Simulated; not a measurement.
A set of 12 reactions (isomerisation), with CCSD(T)/CBS values in kJ/mol:

| reaction | ΔE |
| --- | --- |
| `BN(C)CN` → `CNB(C)N` | -205.0 |
| `C[Si]1([SeH])CO1` → `C=C[Se][SiH2]O` | -39.1 |
| `[OH][Ge]1([OH])[CH2][CH2]1` → `[CH3][GeH2][O]C=O` | -74.0 |
| `CCCC(C)CCC` → `CCC(C)CC(C)C` | -6.0 |
| `C[SiH2][AlH][CH2]Cl` → `C[CH]([AlH2])[SiH2]Cl` | -125.0 |
| `C[O][Al]1[CH2][NH]1` → `[CH3][Al]([NH2])[CH]=O` | -73.0 |
| `CN(C)B(O)F` → `NBOCCF` | 191.3 |
| `FC1C=N[SiH2]1` → `C[SiH]1N=C1F` | -23.8 |
| `[OH][GeH]([SiH3])[SiH3]` → `O[SiH]([SiH3])[GeH3]` | -46.1 |
| `C=C[SiH](O)O` → `O/C=C/[SiH2]O` | 167.2 |
| `[OH][Ge]1([OH])[CH2][CH2]1` → `O=C(O)[CH2][GeH3]` | -17.9 |
| `[F][AlH][CH2]S` → `FC[S][AlH2]` | 150.3 |

Program: an electronic-structure code. Geometries: PBE0-D4/def2-TZVP. ΔE: electronic, gas phase. CCSD(T)/CBS adds triple-zeta CCSD(T) − MP2 to the extrapolated MP2 energy (def2 sets, frozen cores). Functionals use def2-TZVPP. B3LYP here is the variant with VWN-RPA as its local correlation; programs differ in this. For Ge, Se outer-core shells are correlated without core-valence functions, which leaves a few kJ/mol of doubt a bond. Scalar relativity is left out up to krypton. Each species was taken in one conformer, which may not be the lowest. Close contacts that the SMILES don't draw, and that count in the energies: Cl···Al 2.46 Å in `C[SiH2][AlH][CH2]Cl`; Cl···Al 2.56 Å in `C[CH]([AlH2])[SiH2]Cl`; Al···F 2.00 Å in `FC[S][AlH2]`.

Problem. Give the mean, mean absolute and largest difference (level minus CCSD(T)/CBS, kJ/mol) for: PBE-D4, r2SCAN-D4, PBE0-D4, B3LYP-D4, ωB97X-V, ωB97M-V, B2PLYP, PBE, r2SCAN, PBE0, SCS-MP2/def2-TZVPP, CCSD(T)/def2-TZVPP, HF/CBS(def2), CCSD/CBS(def2). (Estimate.)

Solution. Computed: 
```
             level   mean  mean absolute  largest
            PBE-D4   -5.7           12.6    -26.9
         r2SCAN-D4   -5.6            9.9    -23.4
           PBE0-D4   -3.6            8.8    -21.9
          B3LYP-D4   -7.3            8.8    -32.4
           ωB97X-V   -4.5            8.4    -21.9
           ωB97M-V   -5.1            7.1    -18.5
            B2PLYP   -4.2            6.0    -22.3
               PBE   -5.3           13.5    -27.3
            r2SCAN   -5.5           10.1    -23.3
              PBE0   -3.3            9.7    -21.7
SCS-MP2/def2-TZVPP   -0.6            3.1     -8.7
CCSD(T)/def2-TZVPP   -1.4            3.2    -10.3
      HF/CBS(def2)  -10.0           13.8    -49.6
    CCSD/CBS(def2)    0.3            1.6      3.4
```

The largest T1 diagnostic in the set is 0.014, for `[CH3][GeH2][O]C=O` (customary mark 0.02).

CCSD(T)/CBS is a level of theory with its own doubt, and the functionals carry their triple-zeta basis error, so these figures describe this set and don't rank the functionals.

Wall-clock times of runs on species here (8 to 26 atoms): PBE-D4/def2-TZVPP single point (23 runs), 1.1 to 15 s each on 2 to 6 threads, plus one NVIDIA H100 GPU for 3 of the runs; B3LYP-D4/def2-TZVPP single point (23 runs), 1.9 to 23 s each on 2 to 6 threads, plus one NVIDIA H100 GPU for 3 of the runs; wB97M-V/def2-TZVPP single point (23 runs), 3.5 to 37 s each on 2 to 6 threads, plus one NVIDIA H100 GPU for 3 of the runs; CCSD(T)/def2-TZVPP single point (23 runs), 15 s to 7 min each on 2 to 6 threads, plus one NVIDIA H100 GPU for 3 of the runs. They ran on various AMD EPYC, Arm Neoverse and Intel Xeon processors (where recorded). Some hosts and some GPUs were shared, and the program was a development build.
